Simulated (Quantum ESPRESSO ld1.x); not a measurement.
The numbers below are computed, except where a source is named.
Hf37+, configuration [Ar] 3d10 4s2 4p5. Code: ld1.x of Quantum ESPRESSO 7.5. Model: scalar-relativistic Kohn-Sham, relativistic LDA (MacDonald-Vosko exchange, VWN5 correlation), spin-unpolarised, spherical densities, point nucleus.

Radial electron density D(r) = 4 pi r^2 rho(r):

```
   r/bohr * D(r) (the largest magnitude, 129, reaches the edge; | marks zero)
 0.001126 |  *
 0.001432 |    *
  0.00182 |      *
 0.002314 |         *
 0.002942 |             *
  0.00374 |                 *
 0.004793 |                       *
 0.006093 |                             *
 0.007745 |                                   *
 0.009846 |                                       *
  0.01252 |                                         *
  0.01591 |                                        *
  0.02023 |                                     *
  0.02572 |                                    *
  0.03269 |                                        *
  0.04156 |                                               *
  0.05283 |                                                      *
  0.06716 |                                                     *
  0.08538 |                                            *
   0.1085 |                                        *
    0.138 |                                             *
   0.1754 |                                               *
   0.2248 |                                 *
   0.2857 |                 *
   0.3632 |            *
   0.4618 |         *
    0.587 |   *
   0.7463 |*
   0.9487 *
    1.206 *
```

D(r) has 3 maxima, at r = 0.0130, 0.0577, 0.163 bohr, and minima at 0.0247, 0.107 bohr, inside which lie 1.90, 10.98 electrons.

Cost: the calculation behind this took 1.4 s on one thread (processor not recorded).
